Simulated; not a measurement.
A set of 12 reactions (redistribution), with CCSD(T)/CBS values in kJ/mol:

```
                                                                                                                                   reaction     ΔE
                                                      `[CH3][Al]([OH])[Br]` + `F[CH2][AlH][Br]` → `[CH3][Al]([Br])[Br]` + `[OH][AlH][CH2]F`    0.6
                                                                                      `[MgH][Cl]` + `BC(=C)CC` → `C[CH2][MgH]` + `BC(=C)Cl`  262.1
                                                    `F[SiH](F)[O][GeH3]` + `CN([SiH3])[SiH2]O` → `C[N]([SiH3])[GeH3]` + `O[SiH2]O[SiH](F)F`  -23.5
`FC(F)(F)C1=CC(C(F)(F)F)=[O+][B-](Cl)(Cl)O1` + `C[Se][Al]([Cl])[Cl]` → `C[Se]B(Cl)Cl` + `FC(F)(F)C1=CC(C(F)(F)F)=[O+][Al-]([Cl])([Cl])[O]1`  -89.1
                                                `F[SiH2][O][GeH2][Cl]` + `Cl[SiH2]S[SiH2]Cl` → `Cl[SiH2][S][GeH2][Cl]` + `F[SiH2]O[SiH2]Cl`  -59.9
                                                     `[AlH2][O][SiH2]Br` + `[SiH3]OC([SiH3])S` → `[AlH2][CH](S)O[SiH3]` + `[SiH3]O[SiH2]Br`   43.5
                                          `[OH][Hf]([SH])([SH])[SH]` + `O[Si](O)(S)[TeH]` → `[SH][Hf]([SH])([SH])[SH]` + `O[Si](O)(O)[TeH]`   -1.3
                                                                      `C[N](C)[AlH][F]` + `N[SiH](F)P` → `[F][AlH][PH2]` + `CN(C)[SiH](N)F`   -7.4
                                                  `[BH2][GeH2][SiH2][SiH3]` + `C[O][AlH][Cl]` → `C[O][AlH][SiH2][SiH3]` + `[BH2][GeH2][Cl]`  116.9
                                                        `O[SiH2][SiH]([SiH3])S` + `O=C1C[SiH]1O` → `O[SiH2][SiH](O)S` + `O=C1C[SiH]1[SiH3]`  -12.0
                                                        `C#[C][Ti]([F])([F])[F]` + `[CH3][AlH2]` → `[CH3][Ti]([F])([F])[F]` + `C#[C][AlH2]`  -29.3
                                                                          `[I][SnH2][I]` + `FC([SiH3])Cl` → `[F][SnH2][I]` + `[SiH3]C(Cl)I`   11.5
```

Program: an electronic-structure code. Geometries: PBE0-D4/def2-TZVP. ΔE: electronic, gas phase. CBS: MP2 limit from def2 TZ/QZ plus the TZ coupled-cluster correction, frozen cores. This one scheme is used for every species. Functionals use def2-TZVPP. B3LYP here is the variant with VWN-RPA as its local correlation; programs differ in this. Elements past krypton have def2 core potentials. For Br, Ge, Hf, I, Mg, Se, Sn, Te, Ti outer-core shells are correlated without core-valence functions, which leaves a few kJ/mol of doubt a bond. Scalar relativity is left out up to krypton. Each species was taken in one conformer, which may not be the lowest. Close contacts that the SMILES don't draw, and that count in the energies: S···Al 2.50 Å in `[AlH2][CH](S)O[SiH3]`.

Task: Give the mean, mean absolute and largest difference (level minus CCSD(T)/CBS, kJ/mol) for: PBE-D4, B3LYP-D4, ωB97X-V, ωB97M-V, B2PLYP, PBE0, B3LYP, HF/def2-TZVPP, MP2/def2-TZVPP, SCS-MP2/def2-TZVPP, CCSD(T)/def2-TZVPP, HF/def2-QZVPP, MP2/def2-QZVPP, HF/CBS(def2). (Estimate.)

Result: The calculation gave: 
```json
{"level": "PBE-D4", "mean": "1.6", "mean absolute": "8.1", "largest": "-18.8"}
{"level": "B3LYP-D4", "mean": "0.9", "mean absolute": "3.7", "largest": "9.0"}
{"level": "ωB97X-V", "mean": "2.6", "mean absolute": "4.1", "largest": "10.1"}
{"level": "ωB97M-V", "mean": "2.3", "mean absolute": "3.1", "largest": "10.0"}
{"level": "B2PLYP", "mean": "0.8", "mean absolute": "3.0", "largest": "9.3"}
{"level": "PBE0", "mean": "1.9", "mean absolute": "5.5", "largest": "17.5"}
{"level": "B3LYP", "mean": "0.6", "mean absolute": "4.7", "largest": "13.0"}
{"level": "HF/def2-TZVPP", "mean": "2.0", "mean absolute": "9.3", "largest": "30.7"}
{"level": "MP2/def2-TZVPP", "mean": "1.0", "mean absolute": "2.5", "largest": "8.3"}
{"level": "SCS-MP2/def2-TZVPP", "mean": "0.1", "mean absolute": "2.1", "largest": "4.2"}
{"level": "CCSD(T)/def2-TZVPP", "mean": "0.3", "mean absolute": "2.0", "largest": "7.8"}
{"level": "HF/def2-QZVPP", "mean": "1.5", "mean absolute": "9.6", "largest": "27.8"}
{"level": "MP2/def2-QZVPP", "mean": "0.6", "mean absolute": "2.6", "largest": "-6.7"}
{"level": "HF/CBS(def2)", "mean": "1.4", "mean absolute": "9.6", "largest": "28.0"}
```

The largest T1 diagnostic in the set is 0.023, for `C#[C][Ti]([F])([F])[F]` (customary mark 0.02).

CCSD(T)/CBS is a level of theory with its own doubt, and the functionals carry their triple-zeta basis error, so these figures describe this set and don't rank the functionals.

Wall-clock times of runs on species here (3 to 17 atoms): PBE-D4/def2-TZVPP single point (48 runs), 0.4 to 18 s each on 2 to 11 threads, plus one NVIDIA H100 GPU for 6 of the runs; B3LYP-D4/def2-TZVPP single point (48 runs), 0.55 to 22 s each on 2 to 11 threads, plus one NVIDIA H100 GPU for 6 of the runs; wB97X-V/def2-TZVPP single point (48 runs), 1.2 to 31 s each on 2 to 11 threads, plus one NVIDIA H100 GPU for 6 of the runs; wB97M-V/def2-TZVPP single point (48 runs), 1.6 to 39 s each on 2 to 11 threads, plus one NVIDIA H100 GPU for 6 of the runs; PBE0-D4/def2-TZVP relaxation (48 runs), 1.7 s to 4.3 min each on 2 to 11 threads, plus one NVIDIA H100 GPU for 9 of the runs; PBE0-D4/def2-TZVP vibrational analysis (33 runs), 3.8 s to 9.5 min each on 2 to 4 threads, plus one NVIDIA H100 GPU for 2 of the runs. They ran on various AMD EPYC, Arm Neoverse and Intel Xeon processors (where recorded). Some hosts and some GPUs were shared with other jobs. The program was a development build.
